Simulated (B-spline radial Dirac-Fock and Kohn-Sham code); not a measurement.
## Photoabsorption cross section of Bk⁶⁺ by shell

System: berkelium as Bk⁶⁺, configuration [Rn] 5f5.

Calculated with a radial atomic solver, using Dirac-Hartree-Slater photoionisation with all multipoles and Dirac-Fock thresholds.

Computed thresholds (eV): K 131644.1, L1 25362.8, L2 24466.5, L3 19530.9, M1 6651.8, M2 6245.3, M3 5082.9, M4 4452.8, M5 4227.2, N1 1852.4, N2 1665.6, N3 1351.6, N4 1056.6, N5 999.9, N6 609.6, N7 594.7, O1 500.6, O2 422.8, O3 344.2, O4 226.7, O5 214.6, O6 90.38, O7 88.58, P1 140.9, P2 113.1, P3 96.45.

| photon energy (eV) | total (b) | K (%) | L (%) | M (%) | N (%) | O (%) | P (%) |
| --- | --- | --- | --- | --- | --- | --- | --- |
| 110 | 6.730e+06 | – | – | – | – | 95.1 | 4.9 |
| 158 | 1.342e+06 | – | – | – | – | 71.9 | 28.1 |
| 317 | 516400 | – | – | – | – | 78.6 | 21.4 |
| 328 | 517900 | – | – | – | – | 79.7 | 20.3 |
| 378 | 742600 | – | – | – | – | 88.3 | 11.7 |
| 524 | 729300 | – | – | – | – | 92.2 | 7.8 |
| 737 | 4.162e+06 | – | – | – | 87.0 | 12.2 | 0.9 |
| 2020 | 903600 | – | – | – | 86.5 | 12.5 | 0.9 |
| 2140 | 798700 | – | – | – | 86.3 | 12.8 | 0.9 |
| 3750 | 228400 | – | – | – | 83.7 | 15.0 | 1.3 |
| 4510 | 477500 | – | – | 69.0 | 25.7 | 4.8 | 0.5 |
| 8940 | 111800 | – | – | 74.7 | 20.3 | 4.5 | 0.5 |
| 11600 | 58000 | – | – | 74.6 | 20.2 | 4.6 | 0.6 |
| 22000 | 25830 | – | 56.6 | 32.2 | 8.7 | 2.1 | 0.3 |
| 26300 | 26460 | – | 73.4 | 19.7 | 5.4 | 1.3 | 0.2 |
| 36600 | 11430 | – | 74.1 | 19.1 | 5.2 | 1.3 | 0.2 |
| 41100 | 8474 | – | 74.3 | 19.0 | 5.2 | 1.3 | 0.2 |
| 45800 | 6394 | – | 74.4 | 18.9 | 5.1 | 1.3 | 0.2 |
| 47800 | 5719 | – | 74.5 | 18.8 | 5.1 | 1.3 | 0.2 |
| 89900 | 1074 | – | 74.9 | 18.5 | 5.1 | 1.3 | 0.3 |

Run: 6.9 s of CPU time on 1 thread of Neoverse-V1 (shared host), peak memory 0.43 GiB.
